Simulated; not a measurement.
The numbers below are computed, except where a source is named.
Problem. Cf73+, configuration [Ar] 3d7. Level of theory: scalar-relativistic Kohn-Sham, PBE, spin-polarised, spherical densities, finite nucleus; open shells are filled with parallel spins first (spin-orbit coupling, left out, can overturn this in heavy ions); Fermi nuclear charge, rms radius 5.84 fm (estimated from 0.836 A^(1/3) + 0.57 fm) (a radial shooting solver on a logarithmic mesh with Libxc functionals). Some entries of the table are withheld. Estimate them.

orbital,occ.,eigenvalue (Ry),<1/r> (bohr^-1)
1s up,1,-10364.41,138.0
1s down,1,-10364.39,138.0
2s up,1,-2306.227,32.70
2s down,1,-2304.960,32.72
2p up,3,-1946.600,(1)
2p down,3,-1945.475,(2)
3s up,1,-858.3910,12.38
3s down,1,-856.7184,12.37
3p up,3,-757.5971,(3)
3p down,3,-756.0025,(4)
3d up,5,-685.7771,9.771
3d down,2,-683.7852,9.761

Solution. 
(1) 2p up <1/r> (bohr^-1): 26.31
(2) 2p down <1/r> (bohr^-1): 26.32
(3) 3p up <1/r> (bohr^-1): 10.62
(4) 3p down <1/r> (bohr^-1): 10.60

The calculation behind this took 0.14 s of wall time on one thread (processor not recorded).
